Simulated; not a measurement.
Reactions of AlBrH₃N, SMILES `[NH2][AlH][Br]`.

Isolated molecules relaxed with PBE0-D4/def2-TZVP; ΔE leaves out vibrations. CCSD(T)/CBS is the MP2 limit (def2-TZVPP, def2-QZVPP) plus CCSD(T) − MP2 in def2-TZVPP, frozen cores. This one scheme is used for every species, atoms too. DFT in def2-TZVPP. Open shells (•) are unrestricted, without spin–orbit coupling. Spin–orbit coupling would lower the free atoms: a little for Cl. Bonds to Br are less sure, by a few kJ/mol each and by 10 to 20 or more in all where they break to atoms, as the def2 sets lack core-valence functions. Scalar relativity is left out up to krypton. Each species was taken in one conformer, which may not be the lowest.

| reaction | r2SCAN-D4 (kJ/mol) | MP2/CBS(def2) (kJ/mol) | PBE-D4 (kJ/mol) | CCSD/CBS(def2) (kJ/mol) | CCSD(T)/CBS(def2) (kJ/mol) |
| --- | --- | --- | --- | --- | --- |
| `[NH2][AlH][Br]` + `C[Si](C)(O)P` → `[CH3][Al]([NH2])[Br]` + `C[SiH](O)P` | -3 | -2 | -3 | -2 | -2 |
| `[NH2][AlH][Br]` + CH₃OH → `C[O][AlH][NH2]` + HBr | 37 | 40 | 38 | 38 | 38 |
| `[NH2][AlH][Br]` + `C=N` → `C=[N][AlH][NH2]` + HBr | 99 | 105 | 97 | 105 | 104 |
| `[NH2][AlH][Br]` + `F[C](F)F`• → `[NH2][Al][Br]`• + `FC(F)F` | -95 | -112 | -103 | -101 | -103 |
| `[NH2][AlH][Br]` + Cl• → `[NH2][Al][Br]`• + HCl | -91 | -91 | -100 | -69 | -75 |

Largest T1 diagnostic: 0.014, for `F[C](F)F`•.

Wall times of runs on species here (2 to 14 atoms): PBE-D4/def2-TZVPP single point (13 runs), 0.25 to 7 s each; r2SCAN-D4/def2-TZVPP single point (13 runs), 0.6 to 10 s each; MP2/def2-QZVPP single point (6 runs), 6.5 to 35 s each; PBE0-D4/def2-TZVP vibrational analysis (11 runs), 1.5 s to 3.8 min each. They ran on 2 to 4 threads of various AMD EPYC and Arm Neoverse processors (where recorded). Some hosts were shared, and the program was a development build.
